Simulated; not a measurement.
Calculated with an electronic-structure code (gas phase, PBE0-D4/def2-TZVP geometries, no zero-point term in ΔE). CBS: MP2 limit from def2 TZ/QZ plus the TZ coupled-cluster correction, frozen cores. This one scheme is used for every species. DFT in def2-TZVPP. For Ge outer-core shells are correlated without core-valence functions, which leaves a few kJ/mol of doubt a bond. Scalar relativity is left out up to krypton. One conformer a species, not always the lowest.

`[CH3][GeH]([NH2])[SH]` → `[NH2][GeH]` + CH₃SH  (germylene formation by 1,1-elimination)

```
             level  ΔE (kJ/mol)
            B2PLYP        171.3
   CCSD/def2-TZVPP        191.7
CCSD(T)/def2-TZVPP        194.1
    MP2/def2-QZVPP        205.2
```

Task: What does CCSD(T)/CBS give? (An estimate is asked.)

Result: The calculation gave: +185.6 kJ/mol. The listed levels differ from it by -14.3, 6.1, 8.5, 19.6 kJ/mol.

Largest T1 diagnostic among the species: 0.015.

From PBE to PBE0 (25 % exact exchange), in def2-TZVPP and without D4, ΔE moves by +18.8 kJ/mol. The D4 term adds +16.2 kJ/mol with B3LYP and +9.1 kJ/mol with PBE0; it sums over pairs of atoms, weighted by their polarisabilities, and B3LYP, whose exchange is more repulsive, gets the larger term. In def2-TZVPP, CCSD(T) changes the Hartree–Fock value by +24.9 kJ/mol (the triples alone add +2.5 kJ/mol) and MP2 changes it by +41.6 kJ/mol.

B3LYP here is the variant with VWN-RPA as its local correlation; programs differ in this.

CCSD(T)/CBS has its own doubt, a few kJ/mol and more with outer-core shells, so smaller differences from it don't rank the levels.

Wall-clock times of runs on species here (5 to 11 atoms): PBE0-D4/def2-TZVPP single point (3 runs), 0.35 to 3.4 s each; CCSD(T)/def2-TZVPP single point (3 runs), 1.4 s to 3.2 min each; PBE0-D4/def2-TZVP vibrational analysis (2 runs), 7.5 to 20 s each; CCSD(T)/def2-QZVPP single point (2 runs), 14 to 65 s each. They ran on 2 to 4 threads of Arm Neoverse V2 or Intel Xeon 6975P-C (where recorded). Some hosts were shared with other jobs. The program was a development build.
